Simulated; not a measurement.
All-electron atom: Kr III in [Ar] 3d10 4s2 4p4. Calculated with a radial shooting solver on a logarithmic mesh with Libxc functionals: scalar-relativistic Kohn-Sham, PBEsol, spin-unpolarised, spherical densities, point nucleus.

Normalised radial functions P(r) = r R(r), r in bohr:

r             2p
0.00182   0.0054
0.00237   0.0087
0.003086  0.0141
0.004018  0.0228
0.005232  0.0369
0.006812  0.0595
0.008871  0.0954
0.01155   0.1517
0.01504   0.2384
0.01958   0.3685
0.0255    0.5572
0.03321   0.8182
0.04324   1.1570
0.0563    1.5583
0.07331   1.9722
0.09546   2.3057
0.1243    2.4372
0.1619    2.2676
0.2108    1.7963
0.2744    1.1626
0.3574    0.5841
0.4653    0.2135
0.6059    0.0524
0.789     0.0078
1.027     0.0006
1.338     0.0000
1.742     0.0000
2.268     0.0000
2.953     0.0000
3.846     0.0000
5.008     0.0000

2p: eigenvalue -1673.5 eV, 0 radial nodes, <r> = 0.160 bohr, 90 % of the charge inside 0.261 bohr.

The calculation behind this took 0.1 s of wall time on one thread of Intel Xeon Platinum 8375C. The host was shared, so the time is rough.
